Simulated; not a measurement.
The numbers below are computed, except where a source is named.
Effect of the nuclear size on neutral francium, [Rn] 7s1. Level of theory: Dirac Kohn-Sham, BLYP, spin-unpolarised, spherical densities, finite nucleus; Fermi nuclear charge, rms radius 5.6951 fm (a radial shooting solver on a logarithmic mesh with Libxc functionals). The rms radius is varied about that value; shifts are against it.

rms radius (fm) = 4.744: total energy shift (eV) -68.8; density at nucleus (e/bohr^3) 4.477e+06; 1s1/2 shift (meV) -27000; 2s1/2 shift (meV) -4320; 5p1/2 shift (meV) 0.241; 6s1/2 shift (meV) -9.15; 6p1/2 shift (meV) 0.940; 7s1/2 shift (meV) -0.459; 7p1/2 (empty) shift (meV) 0.255
rms radius (fm) = 5.4046: total energy shift (eV) -21.7; density at nucleus (e/bohr^3) 4.196e+06; 1s1/2 shift (meV) -8520; 2s1/2 shift (meV) -1360; 5p1/2 shift (meV) 0.073; 6s1/2 shift (meV) -2.88; 6p1/2 shift (meV) 0.296; 7s1/2 shift (meV) -0.145; 7p1/2 (empty) shift (meV) 0.080
rms radius (fm) = 5.6951: total energy shift (eV) 0; density at nucleus (e/bohr^3) 4.088e+06; 1s1/2 shift (meV) 0.000; 2s1/2 shift (meV) 0.000; 5p1/2 shift (meV) 0.000; 6s1/2 shift (meV) 0.000; 6p1/2 shift (meV) 0.000; 7s1/2 shift (meV) 0.000; 7p1/2 (empty) shift (meV) 0.000
rms radius (fm) = 5.9229: total energy shift (eV) 17.4; density at nucleus (e/bohr^3) 4.009e+06; 1s1/2 shift (meV) 6840; 2s1/2 shift (meV) 1090; 5p1/2 shift (meV) -0.057; 6s1/2 shift (meV) 2.31; 6p1/2 shift (meV) -0.237; 7s1/2 shift (meV) 0.116; 7p1/2 (empty) shift (meV) -0.064
rms radius (fm) = 6.3899: total energy shift (eV) 54.2; density at nucleus (e/bohr^3) 3.86e+06; 1s1/2 shift (meV) 21300; 2s1/2 shift (meV) 3400; 5p1/2 shift (meV) -0.172; 6s1/2 shift (meV) 7.19; 6p1/2 shift (meV) -0.737; 7s1/2 shift (meV) 0.361; 7p1/2 (empty) shift (meV) -0.200

Slopes of the eigenvalues against <r^2> in GHz/fm^2, as finite differences over the two radii next to the reference (eigenvalue slopes, not the field-shift constants of lines): 1s1/2 633000, 2s1/2 101000, 5p1/2 -5.37, 6s1/2 214, 6p1/2 -21.9, 7s1/2 10.7, 7p1/2 (empty) -5.96.

Timing: 5 timed runs behind this took 0.21 to 0.23 s of wall time each (median 0.21 s), on one thread (processor not recorded).
